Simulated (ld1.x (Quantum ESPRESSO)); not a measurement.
Before and after: TM potential for astatine

```
Element                 : astatine (At)
Generator               : ld1.x (Quantum ESPRESSO) 7.5
Type                    : norm-conserving Troullier–Martins (Kleinman–Bylander form)
Functional              : PBE
Relativity              : scalar-relativistic
Frozen core             : [Xe] 4f14 5d10
Valence charge          : 7
Reference configuration : 6s2 6p4 (charge +1)
Partial waves           : 6p (bound): rc 1.90 bohr; 6d channel at 0.1 Ry: rc 1.90 bohr; 6s (bound): rc 1.55 bohr
Local potential         : the s channel
Core correction         : none
```

Change: wave 6p (bound): rc 1.90 bohr becomes 6p (bound): rc 1.58 bohr.

Cutoffs: the cutoffs (Ry, on a coarse ladder) from which the occupation-weighted sum of valence levels, in a spherical-Bessel basis at the reference potential, stays within 10 and 1 mRy of its value at 400 Ry; they do not see the model core or the augmentation charge, which bear on the density cutoff. Errors are all-electron minus pseudo energies relative to the spin-unpolarised reference configuration.

Task: How do hardness, ghosts and transferability respond?

Result: The potential gets harder (55 Ry and 100 Ry → 100 Ry and 160 Ry); the bound ghosts move from d to d, p; of the 7 tests that both files solve, the error grows in 2 and shrinks in 0 by more than 15 % and 0.3 meV (median size 11.5 → 30.0 meV). A smaller radius makes the pseudo-wave follow the all-electron one further in, where it bends more sharply, so more plane waves are needed.

```csv
quantity,base,changed
"cutoff, loose",55 Ry,100 Ry
"cutoff, tight",100 Ry,160 Ry
loose cutoff by channel (10 mRy a level),"p 12 Ry, s 35 Ry","p 60 Ry, s 35 Ry"
bound ghosts,d,"p, d"
"error for 6s2 6p5, meV [ΔE -10.48 eV]",+5.2,+5.7
"error for 6s2 6p3, meV [ΔE 18.70 eV]",-11,-10
"error for 6s2 6p2, meV [ΔE 46.33 eV]",-33,-30
"error for 6s1 6p5, meV [ΔE 13.54 eV]",+8.5,+57
"error for 6s2 6p1, meV [ΔE 83.44 eV]",-46,-42
"error for 6s2 6p5.3, meV [ΔE -12.16 eV]",+6.5,+7.3
"error for 6s1 6p6, meV [ΔE 2.38 eV]",+13,+71
s: phases at 2.04 bohr within 0.05 rad from the reference energy up to (Ry; the scan ends near 5),2.0,2.0
p: phases at 2.04 bohr within 0.05 rad from the reference energy up to (Ry; the scan ends near 5),4.2,4.1
d: phases at 2.04 bohr within 0.05 rad from the reference energy up to (Ry; the scan ends near 5),1.2,1.2
```

 A true bound ghost makes a file unfit for plane-wave use even where its test errors are small: the radial tests pick states by their node count and pass the ghost by.

Cost: two timed runs behind this took 1.8 s of wall time each, on one thread (processor not recorded).
